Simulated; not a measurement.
Isoelectronic series with 51 electrons, all held in the configuration [Kr] 4d10 5s2 5p3, which need not be the ground one along the series. Method: Dirac Kohn-Sham, BLYP, spin-unpolarised, spherical densities, finite nucleus; open shells are shared between the two j in proportion to 2j + 1; Fermi nuclear charge, rms radius of each element as measured or else 0.836 A^(1/3) + 0.57 fm; computed with a radial shooting solver on a logarithmic mesh with Libxc functionals. Total energies (hartree) and orbital eigenvalues (Ry):

ion	E (hartree)	5p3/2	5p1/2	5s1/2
Sb	-6483.95807	-0.33084	-0.37591	-0.93471
Xe3+	-7448.27623	-2.66550	-2.79133	-3.68085
La6+	-8489.5656	-6.01996	-6.26027	-7.47016
Nd9+	-9609.0373	-10.24448	-10.64017	-12.16777
Eu12+	-10808.1851	-15.28782	-15.88803	-17.73466
Dy15+	-12088.8354	-21.12550	-21.98882	-24.15813
Tm18+	-13453.0462	-27.74452	-28.94022	-31.43749
Hf21+	-14903.0040	-35.13790	-36.74742	-39.57887
Re24+	-16441.3976	-43.30221	-45.42081	-48.59391
Pt27+	-18071.0312	-52.23639	-54.97506	-58.49791
Tl30+	-19795.1868	-61.94103	-65.42866	-69.31022
Po33+	-21617.4408	-72.41791	-76.80392	-81.05356
Fr36+	-23541.8359	-83.66980	-89.12708	-93.75435
Th39+	-25573.2483	-95.70012	-102.4288	-107.4441
Np42+	-27717.5516	-108.5129	-116.7447	-122.1601
Cm45+	-29979.8644	-122.1129	-132.1159	-137.9397
Es48+	-32367.9468	-136.5052	-148.5907	-154.8321
No51+	-34889.6581	-151.6953	-166.2249	-172.8897
Db54+	-37554.3978	-167.6890	-185.0844	-192.1733
Hs57+	-40374.5034	-184.4922	-205.2482	-212.7591
Rg60+	-43360.4657	-202.1118	-226.8075	-234.7163

Time and hardware: 21 timed runs behind this needed 0.11 to 0.13 s of wall time each (median 0.11 s), on one thread (processor not recorded).
